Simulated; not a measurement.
Program: an electronic-structure code. Geometries: PBE0-D4/def2-TZVP. ΔE: electronic, gas phase. CCSD(T)/CBS adds triple-zeta CCSD(T) − MP2 to the extrapolated MP2 energy (def2 sets, frozen cores). This one scheme is used for every species. Functionals use def2-TZVPP. B3LYP here is the variant with VWN-RPA as its local correlation; programs differ in this. For Ge outer-core shells are correlated without core-valence functions, which leaves a few kJ/mol of doubt a bond. Scalar relativity is left out up to krypton. Each species was taken in one conformer, which may not be the lowest.

`N[CH2][GeH2][NH2]` + `O=CO` → `NCOC=O` + `[NH2][GeH3]`  (substitution at a C–Ge bond)

```json
{"level": "r2SCAN-D4", "ΔE (kcal/mol)": "4.2"}
{"level": "PBE0-D4", "ΔE (kcal/mol)": "5.5"}
{"level": "ωB97X-V", "ΔE (kcal/mol)": "4.4"}
{"level": "B2PLYP", "ΔE (kcal/mol)": "4.9"}
{"level": "B3LYP", "ΔE (kcal/mol)": "3.9"}
{"level": "HF/def2-TZVPP", "ΔE (kcal/mol)": "2.5"}
{"level": "MP2/def2-QZVPP", "ΔE (kcal/mol)": "7.8"}
{"level": "HF/CBS(def2)", "ΔE (kcal/mol)": "2.3"}
```

Task: What does CCSD(T)/CBS give? (Estimate.)

Result: Computed: +6.8 kcal/mol. The listed levels differ from it by -2.6, -1.3, -2.4, -1.9, -2.9, -4.3, 1.0, -4.5 kcal/mol.

Largest T1 diagnostic among the species: 0.016.

In def2-TZVPP, CCSD(T) changes the Hartree–Fock value by +3.6 kcal/mol (the triples alone add −0.0 kcal/mol) and MP2 changes it by +4.9 kcal/mol.

CCSD(T)/CBS has its own doubt, a few kJ/mol and more with outer-core shells, so smaller differences from it don't rank the levels.

Wall times of runs on species here (5 to 12 atoms): PBE0-D4/def2-TZVPP single point (4 runs), 1.4 to 3.2 s each on 2 to 4 threads; wB97X-V/def2-TZVPP single point (4 runs), 3.2 to 8.5 s each on 2 to 4 threads; PBE0-D4/def2-TZVP vibrational analysis (3 runs), 38 to 99 s each on 2 to 4 threads; CCSD(T)/def2-QZVPP single point, 8 min on 2 threads. They ran on various AMD EPYC and Arm Neoverse processors (where recorded). Some hosts were shared, so the times are rough. The program was a development build.
